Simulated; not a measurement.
`CN([SiH2]O)[SiH2]F` + `O[SiH](O)O` → `O[SiH2]O[SiH](O)O` + `CN[SiH2]F`  (ligand exchange at the Si–N bond)

Isolated molecules relaxed with PBE0-D4/def2-TZVP; ΔE leaves out vibrations. CCSD(T)/CBS adds triple-zeta CCSD(T) − MP2 to the extrapolated MP2 energy (def2 sets, frozen cores). DFT in def2-TZVPP. Each species was taken in one conformer, which may not be the lowest.

`CN([SiH2]O)[SiH2]F`:

Cartesian coordinates in Å:
```
C 0.905 0.525 -1.195
N -0.122 0.016 -0.279
Si 0.301 -1.368 0.665
O 1.557 -1.108 1.693
Si -1.560 0.916 -0.094
F -1.344 2.221 0.815
H 1.427 -0.303 -1.683
H 1.650 1.136 -0.679
H 0.451 1.135 -1.981
H 0.807 -2.432 -0.232
H -0.930 -1.762 1.393
H 1.426 -0.483 2.409
H -1.991 1.423 -1.417
H -2.577 0.085 0.585
```

`O[SiH](O)O`:

```xyz
8

O     1.392   -0.505   -0.707
Si    0.184   -0.046    0.286
O    -1.283   -0.675   -0.094
O    -0.009    1.572    0.176
H     1.405   -0.136   -1.592
H     0.613   -0.499    1.624
H    -1.405   -1.620    0.004
H    -0.898    1.908    0.303
```

`O[SiH2]O[SiH](O)O`:

```xyz
12

O    -0.482    1.424   -1.310
Si   -0.539    1.551    0.341
O     0.032    0.150    0.921
Si    0.729   -1.240    0.391
O     0.458   -1.366   -1.214
O     0.126   -2.539    1.160
H    -0.326    2.218   -1.823
H     0.306    2.693    0.773
H    -1.936    1.731    0.798
H     2.159   -1.204    0.740
H     0.199   -0.545   -1.650
H    -0.725   -2.873    0.871
```

`CN[SiH2]F`:

```xyz
10

C     0.425   -1.196    0.611
N     0.114   -0.337   -0.514
Si   -0.366    1.283   -0.410
F    -1.890    1.506    0.045
H    -0.410   -1.844    0.898
H     1.292   -1.827    0.397
H     0.678   -0.581    1.478
H    -0.045   -0.834   -1.376
H    -0.248    1.881   -1.759
H     0.450    1.949    0.631
```

```csv
species,B2PLYP energy (Eh)
`CN([SiH2]O)[SiH2]F`,-851.60484
`O[SiH](O)O`,-517.58829
`O[SiH2]O[SiH](O)O`,-883.48751
`CN[SiH2]F`,-485.72963
```

**Question.** Work out ΔE.

**Answer.** ΔE = (-883.48751) + (-485.72963) − (-851.60484) − (-517.58829) = -0.02401 Eh = -0.65 eV. CCSD(T)/CBS gives -0.61 eV.

Largest T1 diagnostic among the species: 0.012.

In def2-TZVPP, CCSD(T) changes the Hartree–Fock value by +0.19 eV (the triples alone add +0.03 eV) and MP2 changes it by +0.21 eV. From PBE to PBE0 (25 % exact exchange), in def2-TZVPP and without D4, ΔE moves by −0.03 eV. The D4 term adds +0.04 eV with B3LYP and +0.02 eV with PBE0; it sums over pairs of atoms, weighted by their polarisabilities, and B3LYP, whose exchange is more repulsive, gets the larger term.

B3LYP here is the variant with VWN-RPA as its local correlation; programs differ in this.

Wall-clock times of runs on species here (8 to 14 atoms): PBE0-D4/def2-TZVPP single point (4 runs), 2.9 to 16 s each on 2 threads, plus one NVIDIA H100 GPU for 2 of the runs; CCSD(T)/def2-TZVPP single point (4 runs), 12 to 62 s each on 2 threads, plus one NVIDIA H100 GPU for 3 of the runs; PBE0-D4/def2-TZVP relaxation (4 runs), 28 s to 4.3 min each on 2 threads, plus one NVIDIA H100 GPU for 2 of the runs; PBE0-D4/def2-TZVP vibrational analysis (3 runs), 90 s to 3.2 min each on 2 threads, plus one NVIDIA H100 GPU for one of the runs. The processor was AMD EPYC 7R13 (where recorded). Some hosts and some GPUs were shared, so the times are rough. The program was a development build.
